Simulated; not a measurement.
Problem. The mean radii <r> (bohr) of the occupied orbitals of an atom or ion are listed with their occupations. All-electron calculation, Dirac Kohn-Sham, exchange-only PBE, spin-unpolarised, spherical densities, finite nucleus; Fermi nuclear charge, rms radius of each element as measured or else 0.836 A^(1/3) + 0.57 fm. Program: a radial shooting solver on a logarithmic mesh with Libxc functionals.

| orbital | occ. | <r> |
|---|---|---|
| 1s1/2 | 2 | 0.01344 |
| 2s1/2 | 2 | 0.05556 |
| 2p1/2 | 2 | 0.04490 |
| 2p3/2 | 4 | 0.05522 |
| 3s1/2 | 2 | 0.1429 |
| 3p1/2 | 2 | 0.1339 |
| 3p3/2 | 4 | 0.1514 |
| 3d3/2 | 4 | 0.1302 |
| 3d5/2 | 6 | 0.1353 |
| 4s1/2 | 2 | 0.2861 |
| 4p1/2 | 2 | 0.2808 |
| 4p3/2 | 4 | 0.3062 |

Name the element and its charge. Open shells, if any, fill j = l - 1/2 first.

Solution. Z = 93, neptunium, charge +57: Np57+ in [Kr]. The 1s radius gives Z: for a bare nucleus <r> = (2 gamma + 1)/(2Z) with gamma = sqrt(1 - (Z/c)^2), 0.01327 bohr for Z = 93, and screening makes it slightly larger (0.01344 here). The occupations add up to 36, and the charge is Z minus that.

Timing: the calculation behind this took 0.07 s of wall time on one thread (processor not recorded).
